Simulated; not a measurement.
System: C2H6BO, net charge 0, doublet state. It need not be the lowest isomer of its formula. SMILES: [B](CC)O
Coordinates optimised at B3LYP-D3(BJ)/def2-TZVP:
```
C
H 1 1.0988
H 1 1.0988 2 105.04
C 1 1.5307 2 110.42 3 119.05
H 4 1.0914 1 111.10 2 -178.21
H 4 1.0914 5 107.26 1 121.59
H 4 1.0917 5 107.86 6 115.95
B 1 1.5635 2 106.70 3 -113.03
O 8 1.3448 1 122.83 2 55.94
H 9 0.9623 8 114.81 1 -180.00
```
Charge 0, spin multiplicity 2.

Atomisation energy built up term by term with the program (kcal/mol; UHF references for open shells; valence terms freeze the core; atomic spin-orbit terms are left out). CBS marks a two-point X^-3 extrapolation of the correlation energy; Hartree-Fock from the larger set.

```json
[
 {"term": "Hartree-Fock", "basis": "cc-pVQZ", "kcal/mol": "701.20"},
 {"term": "CCSD correlation", "basis": "CBS(cc-pVTZ,cc-pVQZ)", "kcal/mol": "208.76"},
 {"term": "(T)", "basis": "CBS(cc-pVTZ,cc-pVQZ)", "kcal/mol": "12.81"},
 {"term": "core correlation", "basis": "cc-pwCVTZ", "kcal/mol": "3.77"},
 {"term": "scalar relativity (X2C)", "basis": "cc-pVTZ-DK against cc-pVTZ", "kcal/mol": "-0.72"},
 {"term": "sum: De", "basis": "", "kcal/mol": "925.8"}
]
```

(T) makes 1.4 % of the CCSD(T) atomisation energy; under 5 % is typical of single-reference molecules.
